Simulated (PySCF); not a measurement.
Work out the structure from these simulated measurements.

Elements present: C, H, O and Si. Monoisotopic mass: 154.0814 u.

* 13C NMR: chemical shifts (computed TMS as zero) by class: 196.6 (1 C), 156.6 (1 C), 146.3 (1 C), 141.8 (1 C), 127.6 (1 C), 56.2 (1 C), -2.5 (2 C) ppm [GIAO PBE0/pcSseg-1]
* NMR, other nuclei: isotropic shieldings of nuclei other than C and H, by class: -295 (1 O), 368 (1 Si) ppm [GIAO PBE0/pcSseg-1]
* Dipole: 2.49 D [PBE0/pcSseg-1]
* 1H NMR: chemical shifts (computed TMS as zero) by class: 7.75 (1 H), 7.07 (1 H), 6.02 (1 H), 5.69 (1 H), 5.57 (1 H), 4.59 (1 H), 3.17 (2 H), 0.21 (6 H) ppm [GIAO PBE0/pcSseg-1]
* Rotational structure: rotational constants A, B, C: 1.865, 0.470, 0.419 GHz [GFN2-xTB]

Electronic properties: PySCF, gas phase, density fitting. Levels stand in brackets. One conformer (not necessarily the lowest) at the GFN2-xTB geometry, without solvent, vibrations or thermal averaging. NMR values are class means; diastereotopic atoms form classes of their own.

Q: Which formula fits the mass and the elements?

A: C8H14OSi (calculated 154.0814). No other formula that holds each of these elements comes within 0.0003 u with a fitting electron parity and a possible valence count.

Q: Give a SMILES that accounts for the data.

A: Numbering: `[CH2:1]=[CH:2][CH2:3][C:4](=[O:5])/[CH:6]=[CH:7]/[SiH:8]([CH3:9])[CH3:10]`. Its formula, C8H14OSi, gives 3 degrees of unsaturation: 0 rings and 3 π bonds in the structure found. 8 carbons fall into 7 classes; from least to most shielded: ketone carbonyl carbon [C4] (196.6 ppm), alkene CH carbon [C7] (156.6 ppm), alkene CH carbon [C6] (146.3 ppm), alkene CH carbon [C2] (141.8 ppm), terminal =CH2 carbon [C1] (127.6 ppm), sp3 carbon next to a carbonyl [C3] (56.2 ppm), Si-methyl carbon [C9/C10] (-2.5 ppm, 2 C). Hydrogen classes from least to most shielded: 1 H on an alkene CH carbon, C7 (7.75 ppm), 1 H on an alkene CH carbon, C6 (7.07 ppm), 1 H on an alkene CH carbon, C2 (6.02 ppm), 1 H on a terminal =CH2 carbon, C1 (5.69 ppm), 1 H on a terminal =CH2 carbon, C1 (5.57 ppm), 1 H on an SiH silicon, Si8 (4.59 ppm), 2 H on an sp3 carbon next to a carbonyl, C3 (3.17 ppm), 6 H on 2 Si-methyl carbons, C9/C10 (0.21 ppm). The other shieldings belong to: -295 ppm, ketone oxygen [O5]; 368 ppm, SiH silicon [Si8]. The optimised geometry has point group C1 and is an asymmetric top. Structure: `C=CCC(=O)/C=C/[SiH](C)C`. Computed isomers that give other values at the same levels: `CO/C=C\[C@H](C)C1=C[SiH2]C1` (13C chemical shifts (computed TMS as zero) by class: 179.9 (1 C), 154.1 (1 C), 127.6 (1 C), 116.7 (1 C), 60.0 (1 C), 40.0 (1 C), 20.2 (1 C), 19.2 (1 C) ppm); `CC#C[SiH2]OC/C=C/CC` (13C chemical shifts (computed TMS as zero) by class: 142.5 (1 C), 137.5 (1 C), 113.0 (1 C), 84.6 (1 C), 69.1 (1 C), 32.0 (1 C), 17.3 (1 C), 5.9 (1 C) ppm); `C=C(C=O)[SiH2]C1CCCC1` (13C chemical shifts (computed TMS as zero) by class: 202.7 (1 C), 157.6 (1 C), 154.1 (1 C), 34.0 (2 C), 27.8 (2 C), 24.9 (1 C) ppm). The assignments are read from this structure; whether some other isomer fits the data as well wasn't checked.

The values belong to the conformer `[CH2:1]=[CH:2][CH2:3][C:4](=[O:5])/[CH:6]=[CH:7]/[SiH:8]([CH3:9])[CH3:10]`: C1–C2–C3–C4 -110°, C2–C3–C4–O5 -107°, C3–C4–C6–C7 -179°, C6–C7–Si8–C9 131°.

Run times: 4 timed runs behind this (PBE0/pcSseg-1 NMR shielding; inputs of 24 atoms) took 64 s to 3.4 min of wall time each, on one thread of various Arm Neoverse and Intel Xeon processors. The hosts were shared with other jobs.
